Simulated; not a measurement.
One geometry of Nb(NMe)Cl3 (CH₃Cl₃NNb), several levels of theory.

```yaml
crystal:
  periodic: [false, false, false]
  atoms:
    - {symbol: Nb, position_ang: [0.005851, 0.005248, -1.523174]}
    - {symbol: N, position_ang: [-0.000470, -0.001066, 0.221625]}
    - {symbol: C, position_ang: [-0.005743, -0.006281, 1.642031]}
    - {symbol: H, position_ang: [-0.266556, 0.999408, 2.039489]}
    - {symbol: H, position_ang: [-0.749652, -0.735968, 2.031388]}
    - {symbol: H, position_ang: [0.994721, -0.286690, 2.039423]}
    - {symbol: Cl, position_ang: [2.211386, -0.293436, -2.144627]}
    - {symbol: Cl, position_ang: [-0.832389, 2.066427, -2.144746]}
    - {symbol: Cl, position_ang: [-1.357159, -1.747632, -2.161410]}
basis:
  gaussian: {orbitals: def2-TZVP, initial_orbitals: start.molden}
hamiltonian: {xc: {name: r2SCAN0}, dispersion: d4}
scf: {omitted_lower_state_checks: [starts]}
output: {orbitals: {seedname: orbitals}}
```

The file start.molden holds the orbitals of an earlier run on this structure, at another level or in another basis.

```sh
$ dft run in.yaml --threads 4 --pin off --events-out ev --progress --plain --max-ram 4787MiB
```

It prints (some lines left out):

```
Functional definition: r2SCAN0
1642 factors; their error is unknown
mean field evaluation 1: about -41697.9841 eV, gradient 1.1e1 eV
mean field evaluation 2: about -41698.0373 eV, gradient 7.0e-2 eV
mean field evaluation 4: about -41698.1677 eV, gradient 2.0e-4 eV
mean field -41698.16770028 eV, -1532.3793989520 hartree, gradient 5.8e-6 eV, S^2 0.000000; 0 other end points of the search recorded, 0 dependent functions left out
reference -41698.16771401 eV, -1532.3793994568 hartree; 40, 40 occupied and 191, 191 virtual orbitals, 1642 factors
Total energy: -41698.26292706 eV, -1532.3828984717 hartree
Checks for a lower state left out: starts
```

It took 10 s on 4 threads of Arm Neoverse V1 on a shared host, peak host memory 0.83 GiB.

The first input with `gaussian: {orbitals: def2-TZVPD, initial_orbitals: start.molden}`, `hamiltonian: {xc: pbe0, dispersion: d4}` (abridged; 9.5 s):

```
Functional definition: PBE0
mean field -41687.53861920 eV, -1531.9887874270 hartree, gradient 9.1e-6 eV, S^2 0.000000
Total energy: -41687.80653642 eV, -1531.9986332032 hartree
Checks for a lower state left out: starts
```

The first input with `hamiltonian: {xc: pbe, dispersion: d4}` (abridged; 3.4 s):

```
Functional definition: PBE
mean field -41685.69667440 eV, -1531.9210972042 hartree, gradient 1.4e-5 eV, S^2 0.000000
Total energy: -41686.00289590 eV, -1531.9323506366 hartree
Checks for a lower state left out: starts
```

First input, but with `hamiltonian: {xc: pbe}`, `correlation: {method: rpa}` and without the key `output` (abridged; 7 s):

```
Functional definition: PBE
mean field -41685.69663076 eV, -1531.9210956003 hartree, gradient 4.6e-6 eV, S^2 0.000000
17 core orbitals not correlated: weight in the atoms' cores, before any rotation towards them, 1.000 or more for the frozen orbitals, at most 0.000 for the correlated occupied ones
Total energy: -41666.03758233 eV, -1531.1986388959 hartree
Checks for a lower state left out: starts
```

The first input with `gaussian: {orbitals: def2-SVP, initial_orbitals: start.molden}`, `correlation: {method: ccsd_t}` and without the key `hamiltonian` (abridged; 25 s):

```
Functional definition: HF
mean field -41596.19299515 eV, -1528.6318976595 hartree, gradient 4.2e-6 eV, S^2 0.000000; unrestricted orbitals would lower it
17 core orbitals not correlated: weight in the atoms' cores, before any rotation towards them, 1.000 or more for the frozen orbitals, at most 0.000 for the correlated occupied ones
second order -28.93190176 eV of doubles, -0.00000000 eV of singles
cycle   1  -27.56646433 eV  change     1.4e0 eV  update   2.6e-1
cycle   2  -28.75791880 eV  change    -1.2e0 eV  update   1.6e-1
cycle   3  -29.06723987 eV  change   -3.1e-1 eV  update   3.6e-2
cycle   4  -29.08254371 eV  change   -1.5e-2 eV  update   1.5e-2
cycle   5  -29.07553381 eV  change    7.0e-3 eV  update   4.4e-3
cycle   6  -29.07808332 eV  change   -2.5e-3 eV  update   2.1e-3
cycle   7  -29.07632968 eV  change    1.8e-3 eV  update   1.1e-3
cycle   8  -29.07664371 eV  change   -3.1e-4 eV  update   4.9e-4
cycle   9  -29.07678876 eV  change   -1.5e-4 eV  update   2.5e-4
cycle  10  -29.07673045 eV  change    5.8e-5 eV  update   1.1e-4
cycle  11  -29.07659881 eV  change    1.3e-4 eV  update   4.5e-5
cycle  12  -29.07660570 eV  change   -6.9e-6 eV  update   1.7e-5
perturbative correction -1.29147992 eV, -0.0474610115 hartree
Total energy: -41626.56108077 eV, -1529.7479042217 hartree
Checks for a lower state left out: starts
```

First input, but with `gaussian: {orbitals: def2-TZVPD, initial_orbitals: start.molden}` (abridged; 15 s):

```
Functional definition: r2SCAN0
mean field -41698.22189018 eV, -1532.3813903943 hartree, gradient 7.7e-6 eV, S^2 0.000000
Total energy: -41698.31712859 eV, -1532.3848903410 hartree
Checks for a lower state left out: starts
```

As the first input, with `gaussian: {orbitals: def2-SVP, initial_orbitals: start.molden}`, `hamiltonian: {xc: pbe0, dispersion: d4}` (abridged; 2.4 s):

```
Functional definition: PBE0
mean field -41671.47581998 eV, -1531.3984904435 hartree, gradient 3.2e-5 eV, S^2 0.000000
Total energy: -41671.74372482 eV, -1531.4083357649 hartree
Checks for a lower state left out: starts
```

Geometry: PBE-D4/def2-SVP.

In the def2 sets Nb takes a core potential; there is no spin–orbit coupling. Correlated methods freeze 17 core orbitals; core or outer-core shells of Nb are correlated, in sets that lack core-valence functions. The restricted singlet is unstable towards broken spin symmetry in Hartree–Fock (as tested in another run); at r2SCAN0-D4/def2-TZVP, PBE0-D4/def2-TZVPD, PBE-D4/def2-TZVP, r2SCAN0-D4/def2-TZVPD and others this wasn't settled. At CCSD(T)/def2-SVP the restricted singlet (for correlated methods, its reference) is unstable: a solution with broken spin symmetry lies lower.
